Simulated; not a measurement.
Neutral erbium, 68 electrons, occupied as [Xe] 4f12 6s2. All-electron calculation, scalar-relativistic Kohn-Sham, exchange-only B88, spin-unpolarised, spherical densities, point nucleus. Program: a radial shooting solver on a logarithmic mesh with Libxc functionals.

Normalised radial functions P(r) = r R(r), r in bohr:

r,5s
0.004516,0.1373
0.006268,0.1568
0.008702,0.1660
0.01208,0.1543
0.01677,0.1084
0.02328,0.0187
0.03232,-0.1078
0.04486,-0.2278
0.06227,-0.2545
0.08645,-0.1016
0.12,0.1955
0.1666,0.3795
0.2313,0.1455
0.321,-0.3774
0.4457,-0.5245
0.6186,0.0677
0.8657,0.8449
1.202,1.0356
1.668,0.6760
2.316,0.2576
3.215,0.0545
4.463,0.0056
6.195,0.0002
8.6,0.0000
11.94,0.0000
16.57,0.0000
23.01,0.0000

5s: eigenvalue -50.859 eV, 4 radial nodes at r = 0.0246, 0.0976, 0.254, 0.602 bohr, <r> = 1.25 bohr, 90 % of the charge inside 1.82 bohr.

Empty levels of this run are not shown, since the potential may be unsettled where no density lies.

The run behind this took 0.38 s (wall time) on one thread (processor not recorded).
